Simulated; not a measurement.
Computed with an electronic-structure code on PBE0-D4/def2-TZVP structures; ΔE is electronic, products minus reactants. CCSD(T)/CBS adds triple-zeta CCSD(T) − MP2 to the extrapolated MP2 energy (def2 sets, frozen cores). Functionals use def2-TZVPP. B3LYP here is the variant with VWN-RPA as its local correlation; programs differ in this. For As outer-core shells are correlated without core-valence functions, which leaves a few kJ/mol of doubt a bond. Scalar relativity is left out up to krypton. Each species was taken in one conformer, which may not be the lowest.

`F/C(Cl)=C\[SiH3]` + `CO[AsH2]` → `CO[AsH][SiH3]` + `C=C(F)Cl`  (ligand exchange at the Si–C bond)

`F/C(Cl)=C\[SiH3]`:

Cartesian coordinates in Å:
```
F 1.696 1.127 -0.085
C 0.751 0.941 0.829
Cl 1.061 1.869 2.231
C -0.275 0.133 0.632
Si -0.505 -0.831 -0.946
H -0.991 0.054 1.440
H -1.730 -1.656 -0.797
H -0.666 0.082 -2.106
H 0.659 -1.720 -1.196
```

`CO[AsH2]`:

Z-matrix (Å, degrees):
```
C
O 1 1.407
H 1 1.098 2 111.6
H 1 1.098 2 111.6 3 121.3
H 1 1.093 2 107.7 3 -119.4
As 2 1.784 1 118.1 3 -60.7
H 6 1.538 2 97.5 1 45.6
H 6 1.538 2 97.5 1 -45.6
```

`CO[AsH][SiH3]`:

Cartesian coordinates in Å:
```
C -0.532 -2.036 0.664
O 0.039 -0.755 0.534
As -0.930 0.414 -0.448
Si 0.721 2.109 -0.284
H 0.060 -2.584 1.400
H -0.507 -2.591 -0.283
H -1.571 -1.994 1.014
H -0.408 0.002 -1.836
H 0.686 2.686 1.083
H 2.077 1.581 -0.575
H 0.365 3.168 -1.268
```

`C=C(F)Cl`:

```xyz
6

C    -0.613    0.458   -0.022
C     0.420   -0.361   -0.050
F     0.622   -1.225   -1.033
Cl    1.644   -0.453    1.138
H    -1.332    0.434   -0.829
H    -0.742    1.147    0.797
```

| level | ΔE (kcal/mol) |
| --- | --- |
| PBE-D4 | -3.6 |
| PBE0-D4 | -3.3 |
| PBE0 | -3.3 |
| B3LYP | -2.6 |
| HF/def2-TZVPP | -1.3 |
| MP2/def2-TZVPP | -1.2 |
| CCSD(T)/def2-TZVPP | -1.7 |
| CCSD/CBS(def2) | -2.4 |

(1) What does CCSD(T)/CBS give? (Estimate.)

Largest T1 diagnostic among the species: 0.012.

## Answers

(1) The calculation gave: -2.3 kcal/mol. The listed levels differ from it by -1.3, -1.0, -1.0, -0.3, 1.0, 1.1, 0.6, -0.1 kcal/mol.

CCSD(T)/CBS has its own doubt, a few kJ/mol and more with outer-core shells, so smaller differences from it don't rank the levels.

Wall-clock times of runs on species here (6 to 11 atoms): PBE-D4/def2-TZVPP single point (4 runs), 1.8 to 5.5 s each on 2 to 4 threads; PBE0-D4/def2-TZVPP single point (4 runs), 2.1 to 8 s each on 2 to 4 threads; PBE0-D4/def2-TZVP relaxation (4 runs), 17 s to 2.6 min each on 2 to 4 threads; CCSD(T)/def2-TZVPP single point (4 runs), 6 to 78 s each on 2 to 4 threads, plus one NVIDIA H100 GPU for one of the runs; PBE0-D4/def2-TZVP vibrational analysis (3 runs), 73 s to 13 min each on 2 threads. The processor was Arm Neoverse V2 (where recorded). Some hosts and some GPUs were shared, so the times are rough. The program was a development build.
